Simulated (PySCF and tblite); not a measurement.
The numbers below are computed, except where a source is named.
Stationary points of C₃H₈N₂Si at PBE0-D3(BJ)/def2-SVP, in Å:

Structure A

```
 1 Si    1.893    0.073   -0.138
 2 C     0.144    0.157    0.594
 3 C    -0.634    1.353    0.084
 4 N    -1.711    1.031   -0.531
 5 N    -1.846   -0.298   -0.525
 6 C    -0.778   -1.012    0.152
 7 H     1.803   -0.067   -1.623
 8 H     2.625   -1.112    0.410
 9 H     2.656    1.314    0.198
10 H     0.245    0.197    1.693
11 H    -0.342    2.398    0.195
12 H    -2.633   -0.712   -0.997
13 H    -1.146   -1.593    1.017
14 H    -0.277   -1.730   -0.526
```

Structure B

```
 1 Si    1.833    0.093   -0.242
 2 C     0.154    0.133    0.664
 3 C    -0.661    1.313    0.200
 4 N    -1.565    0.991   -0.648
 5 N    -1.503   -0.356   -0.865
 6 C    -0.795   -0.999    0.239
 7 H     1.618    0.083   -1.718
 8 H     2.592   -1.134    0.155
 9 H     2.633    1.298    0.136
10 H     0.353    0.140    1.747
11 H    -0.484    2.359    0.458
12 H    -2.404   -0.739   -1.129
13 H    -1.479   -1.262    1.074
14 H    -0.292   -1.921   -0.092
```

Structure C

```
 1 Si    1.955    0.040   -0.046
 2 C     0.147    0.172    0.495
 3 C    -0.633    1.329   -0.088
 4 N    -1.830    1.015   -0.410
 5 N    -2.047   -0.296   -0.101
 6 C    -0.768   -0.984    0.057
 7 H     2.030   -0.116   -1.531
 8 H     2.600   -1.146    0.597
 9 H     2.697    1.272    0.360
10 H     0.140    0.266    1.600
11 H    -0.285    2.361   -0.179
12 H    -2.733   -0.721   -0.715
13 H    -0.830   -1.792    0.799
14 H    -0.423   -1.423   -0.904
```

Geometries: PBE0-D3(BJ)/def2-SVP; energies: PBE0/pcSseg-1 + D3(BJ); zero-point and thermal terms from GFN2-xTB harmonic modes (soft modes blended into free rotors).

Problem. Which structure is a saddle point, and along which motion?

Solution. A: one imaginary mode (454i cm⁻¹ at GFN2-xTB, mostly on H12, N5), along the pyramidal inversion at N5.

Problem. Give their symmetry and energies above the lowest.

Solution. A C1, 3.6 kcal/mol; B C1, 0.0 kcal/mol; C C1, 0.5 kcal/mol.

Time and hardware: the calculation behind this (14 atoms in its input) took 14 min (wall time) on one thread of Intel Xeon at 2.5 GHz, with a peak memory of 0.74 GiB. The host was shared, so the time is rough.
